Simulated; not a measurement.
Mg3+, configuration [He] 2s1 2p5 3p1 (not the ground configuration).

Method: non-relativistic Kohn-Sham, revTPSS, spin-polarised, spherical densities, point nucleus; open shells are filled with parallel spins first; meta-GGA in the generalised Kohn-Sham scheme; computed with a radial shooting solver on a logarithmic mesh with Libxc functionals.

Energy parts (eV):
| part | energy |
|---|---|
| total | -5231.488 |
| kinetic | 5224.262 |
| electron-nucleus | -11985.295 |
| Hartree | 1918.893 |
| exchange-correlation | -389.348 |

Orbitals (lengths in bohr, moments of r in powers of bohr):
| orbital | occ. | eigenvalue (eV) | <r> |
|---|---|---|---|
| 1s up | 1 | -1347.025 | 0.1306 |
| 1s down | 1 | -1343.916 | 0.1305 |
| 2s up | 1 | -149.6073 | 0.6498 |
| 2s down | 0 | -141.9136 | 0.6583 |
| 2p up | 3 | -116.4820 | 0.6107 |
| 2p down | 2 | -109.3063 | 0.6201 |
| 3p up | 1 | -30.3967 | 2.171 |

The highest occupied level is 3p up at -30.397 eV. The configuration is held as typed, so some empty levels lie below it. The spin density at the nucleus is 38.13 e/bohr^3 (1s 0.66, 2s 37.47), a Fermi contact field of 2e+03 T. The electron density at the nucleus is 1067 e/bohr^3. The density falls to 0.001 e/bohr^3 at r = 3.35 bohr.

Run on one thread of a shared host, so times are rough (AMD EPYC 7R43 64-Core Processor): 0.11 s of CPU time, 0.11 s wall, 13 iterations on 2476 mesh points.
